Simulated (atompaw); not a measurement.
## francium (Fr): one change to a PAW (atompaw) potential, before and after

```
Element                 : francium (Fr)
Generator               : atompaw 4.2.0.5
Type                    : PAW
Functional              : LDA (PW92)
Relativity              : scalar-relativistic
Frozen core             : [Xe] 4f14 5d10 6s2
Valence charge          : 7
Reference configuration : 6p6 6d0 7s1 7p0
Partial waves           : 7s (bound): rc 3.00 bohr; 7s channel at 0.35 Ry: rc 3.00 bohr; 6p (bound): rc 2.55 bohr; 7p (bound, empty): rc 3.00 bohr; 6d (bound, empty): rc 3.00 bohr; 6d channel at 3.15 Ry: rc 3.00 bohr
Local potential         : vpsmatchnc scheme with l = 3 at 0 Ry, radius 2.30 bohr
Core correction         : smooth core density matched at 1.65 bohr
Augmentation charge     : sinc compensation charge, radius 2.50 bohr; PAW radius 3.00 bohr; waves and projectors: custom polynom2 7 10 vanderbiltortho
```

Change: functional PBEsol; reference 6p6 7s1 7p0; added wave 6d channel at -0.05 Ry: rc 3.00 bohr; removed wave 6d (bound): rc 3.00 bohr; removed wave 6d channel at 3.15 Ry: rc 3.00 bohr.

Cutoffs: the cutoffs (Ry, on a coarse ladder) from which the occupation-weighted sum of valence levels, in a spherical-Bessel basis at the reference potential, stays within 10 and 1 mRy of its value at 400 Ry; they do not see the model core or the augmentation charge, which bear on the density cutoff.

Q: What does the change do?

A: The potential gets neither clearly harder nor softer (35 Ry and 55 Ry → 35 Ry and 55 Ry); the bound ghosts move from p, s to d, p, s.

| quantity | base | changed |
| --- | --- | --- |
| cutoff, loose | 35 Ry | 35 Ry |
| cutoff, tight | 55 Ry | 55 Ry |
| bound ghosts | s, p | s, p, d |
| s: phases at 3.00 bohr within 0.05 rad from the reference energy up to (Ry; the scan ends near 5) | 2.7 | 2.6 |
| p: phases at 3.00 bohr within 0.05 rad from the reference energy up to (Ry; the scan ends near 5) | 1.2 | 1.2 |
| d: phases at 3.00 bohr within 0.05 rad from the reference energy up to (Ry; the scan ends near 5) | 1.8 | 2.4 |
| lowest overlap eigenvalue by channel | s 0.51, p 0.15, d 0.86 | s 0.51, p 0.14, d 1.00 |

 A true bound ghost makes a file unfit for plane-wave use even where its test errors are small: the radial tests pick states by their node count and pass the ghost by. The cutoffs see the waves, projectors and local potential, not the compensation charge or the core.

Time and hardware: of two timed runs behind this, the shorter needed 26 s of wall time and the longer 66 s, on one thread (processor not recorded).
